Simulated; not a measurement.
Born–Oppenheimer molecular dynamics of CH5AlF2 (9 atoms, charge 0, multiplicity 1). It starts at the highest image of a converged band. Of that band: Neighbouring images differ by up to 1.3 eV, so the band resolves the path poorly. A vibrational analysis at the climbing image gives one clearly imaginary mode, 927i cm⁻¹, and a faint second one (28i cm⁻¹) that may be numerical noise or a soft torsion: probably a first-order saddle point.

The calculation used RKS BHLYP-D4/def2-SVPD.

```
ensemble                      : NVE (velocity Verlet)
time step                     : 0.5 fs
steps asked                   : 200
starting velocities drawn for : 100 K
seed                          : 7051
```

Frames 0.5 fs apart, positions in Å, forces in eV/Å.

Velocities at 40 fs (Å/ps):

```
Al -2.38 8.92 -8.11
F -2.17 4.19 14.42
F 0.34 -5.57 -0.64
C 5.88 -2.92 3.54
H 5.11 -1.13 -0.63
H -18.78 -10.01 -29.19
H 5.27 -28.15 14.07
H 14.32 -51.54 -52.24
H 22.36 -87.25 -16.91
```

```xyz
9
Properties=species:S:1:pos:R:3:forces:R:3 time_fs=40 energy_less_start_eV=-1.268 T=1499
Al -0.050 -0.167 0.017 0.01 -0.12 -0.84
F -0.057 0.057 1.611 0.04 0.08 1.70
F 1.404 0.008 -0.713 0.67 -0.08 -0.35
C -1.652 -0.147 -0.952 -0.84 0.33 -0.45
H -2.554 -0.485 -0.439 0.12 -0.07 0.14
H -1.776 0.947 -1.069 -0.13 -0.23 -0.17
H -1.651 -0.580 -1.952 0.14 0.03 -0.02
H 0.793 -3.467 -0.081 0.02 -0.01 0.28
H 0.844 -3.523 0.677 -0.04 0.07 -0.29
9
Properties=species:S:1:pos:R:3:forces:R:3 time_fs=40.5 energy_less_start_eV=-1.268 T=1501
Al -0.051 -0.162 0.013 0.09 -0.06 -0.35
F -0.058 0.059 1.619 0.04 0.03 1.30
F 1.404 0.005 -0.713 0.70 -0.08 -0.36
C -1.649 -0.149 -0.950 -0.97 0.32 -0.58
H -2.552 -0.486 -0.439 0.10 -0.09 0.18
H -1.785 0.942 -1.084 -0.09 -0.22 -0.16
H -1.648 -0.594 -1.945 0.15 0.04 -0.03
H 0.800 -3.493 -0.107 0.07 -0.07 0.89
H 0.856 -3.566 0.668 -0.08 0.13 -0.90
9
Properties=species:S:1:pos:R:3:forces:R:3 time_fs=41 energy_less_start_eV=-1.259 T=1491
Al -0.053 -0.158 0.009 0.17 0.00 0.13
F -0.059 0.061 1.626 0.04 -0.02 0.91
F 1.405 0.002 -0.713 0.72 -0.07 -0.38
C -1.647 -0.150 -0.948 -1.10 0.31 -0.71
H -2.549 -0.487 -0.439 0.08 -0.10 0.22
H -1.795 0.936 -1.099 -0.06 -0.21 -0.14
H -1.645 -0.608 -1.938 0.16 0.04 -0.03
H 0.808 -3.519 -0.131 0.10 -0.14 1.31
H 0.866 -3.610 0.657 -0.12 0.20 -1.32
9
Properties=species:S:1:pos:R:3:forces:R:3 time_fs=41.5 energy_less_start_eV=-1.248 T=1480
Al -0.054 -0.153 0.005 0.24 0.05 0.59
F -0.060 0.063 1.634 0.05 -0.07 0.53
F 1.405 -0.001 -0.714 0.74 -0.07 -0.39
C -1.644 -0.152 -0.947 -1.22 0.29 -0.83
H -2.546 -0.488 -0.438 0.06 -0.12 0.26
H -1.805 0.930 -1.115 -0.03 -0.19 -0.13
H -1.641 -0.622 -1.932 0.17 0.04 -0.03
H 0.815 -3.545 -0.151 0.12 -0.20 1.54
H 0.877 -3.652 0.643 -0.14 0.25 -1.55
9
Properties=species:S:1:pos:R:3:forces:R:3 time_fs=42 energy_less_start_eV=-1.244 T=1475
Al -0.055 -0.149 0.001 0.33 0.11 1.02
F -0.062 0.065 1.641 0.05 -0.11 0.18
F 1.405 -0.003 -0.714 0.75 -0.07 -0.39
C -1.642 -0.153 -0.946 -1.33 0.26 -0.95
H -2.542 -0.489 -0.437 0.04 -0.13 0.29
H -1.815 0.923 -1.130 0.00 -0.16 -0.11
H -1.637 -0.636 -1.925 0.18 0.04 -0.02
H 0.823 -3.572 -0.168 0.13 -0.24 1.57
H 0.887 -3.694 0.625 -0.15 0.29 -1.58
9
Properties=species:S:1:pos:R:3:forces:R:3 time_fs=42.5 energy_less_start_eV=-1.246 T=1477
Al -0.056 -0.144 -0.004 0.41 0.16 1.42
F -0.063 0.068 1.649 0.05 -0.14 -0.15
F 1.406 -0.006 -0.715 0.76 -0.06 -0.40
C -1.640 -0.154 -0.945 -1.44 0.23 -1.06
H -2.539 -0.491 -0.435 0.03 -0.14 0.31
H -1.825 0.916 -1.146 0.02 -0.14 -0.09
H -1.633 -0.649 -1.918 0.18 0.04 -0.02
H 0.831 -3.599 -0.181 0.12 -0.24 1.41
H 0.897 -3.736 0.604 -0.14 0.29 -1.42
9
Properties=species:S:1:pos:R:3:forces:R:3 time_fs=43 energy_less_start_eV=-1.253 T=1484
Al -0.057 -0.140 -0.007 0.49 0.21 1.79
F -0.064 0.070 1.657 0.05 -0.17 -0.46
F 1.407 -0.009 -0.715 0.77 -0.06 -0.40
C -1.638 -0.155 -0.944 -1.54 0.20 -1.16
H -2.536 -0.493 -0.432 0.02 -0.14 0.33
H -1.835 0.908 -1.163 0.04 -0.12 -0.07
H -1.628 -0.663 -1.911 0.18 0.04 -0.01
H 0.840 -3.627 -0.191 0.10 -0.20 1.06
H 0.907 -3.777 0.579 -0.11 0.25 -1.07
9
Properties=species:S:1:pos:R:3:forces:R:3 time_fs=43.5 energy_less_start_eV=-1.255 T=1486
Al -0.058 -0.136 -0.011 0.57 0.25 2.12
F -0.065 0.072 1.665 0.06 -0.20 -0.74
F 1.407 -0.012 -0.716 0.77 -0.06 -0.40
C -1.637 -0.156 -0.943 -1.63 0.16 -1.25
H -2.532 -0.496 -0.428 0.02 -0.14 0.33
H -1.845 0.901 -1.179 0.06 -0.09 -0.06
H -1.623 -0.676 -1.905 0.17 0.04 0.00
H 0.849 -3.656 -0.198 0.05 -0.11 0.52
H 0.916 -3.817 0.551 -0.07 0.15 -0.53
9
Properties=species:S:1:pos:R:3:forces:R:3 time_fs=44 energy_less_start_eV=-1.245 T=1474
Al -0.059 -0.131 -0.015 0.64 0.30 2.43
F -0.066 0.074 1.672 0.06 -0.23 -1.00
F 1.408 -0.015 -0.717 0.76 -0.06 -0.40
C -1.636 -0.157 -0.943 -1.72 0.12 -1.31
H -2.529 -0.498 -0.424 0.03 -0.13 0.32
H -1.855 0.893 -1.196 0.08 -0.07 -0.04
H -1.617 -0.690 -1.898 0.16 0.04 0.01
H 0.857 -3.684 -0.204 -0.01 0.04 -0.16
H 0.926 -3.857 0.522 0.00 0.00 0.16
9
Properties=species:S:1:pos:R:3:forces:R:3 time_fs=44.5 energy_less_start_eV=-1.219 T=1447
Al -0.060 -0.126 -0.018 0.71 0.34 2.70
F -0.067 0.076 1.679 0.06 -0.25 -1.25
F 1.409 -0.018 -0.718 0.75 -0.06 -0.39
C -1.635 -0.158 -0.943 -1.80 0.08 -1.36
H -2.525 -0.501 -0.418 0.05 -0.12 0.31
H -1.864 0.884 -1.212 0.09 -0.05 -0.02
H -1.611 -0.703 -1.891 0.15 0.03 0.02
H 0.866 -3.713 -0.210 -0.08 0.23 -0.88
H 0.935 -3.896 0.494 0.07 -0.19 0.88
9
Properties=species:S:1:pos:R:3:forces:R:3 time_fs=45 energy_less_start_eV=-1.186 T=1411
Al -0.061 -0.122 -0.021 0.78 0.38 2.94
F -0.068 0.077 1.687 0.06 -0.27 -1.46
F 1.410 -0.020 -0.718 0.73 -0.06 -0.38
C -1.635 -0.159 -0.943 -1.86 0.04 -1.39
H -2.521 -0.504 -0.412 0.06 -0.11 0.28
H -1.873 0.876 -1.229 0.10 -0.04 0.00
H -1.605 -0.716 -1.884 0.13 0.02 0.02
H 0.875 -3.741 -0.218 -0.14 0.42 -1.47
H 0.944 -3.937 0.467 0.13 -0.38 1.47
9
Properties=species:S:1:pos:R:3:forces:R:3 time_fs=45.5 energy_less_start_eV=-1.160 T=1383
Al -0.062 -0.117 -0.024 0.83 0.41 3.15
F -0.069 0.079 1.694 0.06 -0.28 -1.66
F 1.411 -0.023 -0.719 0.71 -0.06 -0.37
C -1.635 -0.160 -0.943 -1.90 0.00 -1.40
H -2.517 -0.508 -0.406 0.09 -0.09 0.25
H -1.882 0.868 -1.246 0.10 -0.03 0.01
H -1.598 -0.729 -1.877 0.12 0.02 0.03
H 0.883 -3.768 -0.230 -0.18 0.54 -1.75
H 0.954 -3.978 0.445 0.17 -0.51 1.74
```

Of the whole run (100 fs, mean temperature of the second half 1184 K): The conserved energy stayed within 0.17 meV per atom of its start (net change -0.11 meV per atom), so the integration is sound. The kinetic energy rose, since the run started high on the potential surface and went downhill. It ends in pieces (CH3AlF2 + H2), so much of that is their flight and rotation, not heat. A run of 0.1 ps of so small a system gives no equilibrium averages. The orbitals stay closed-shell, which can raise the energy where a bond breaks towards radicals; this wasn't checked here.

Time of the run: 5.9 min on 4 threads of Intel(R) Xeon(R) Platinum 8259CL CPU @ 2.50GHz (Skylake/Cascade Lake), with other jobs on the host, peak memory 0.33 GiB.
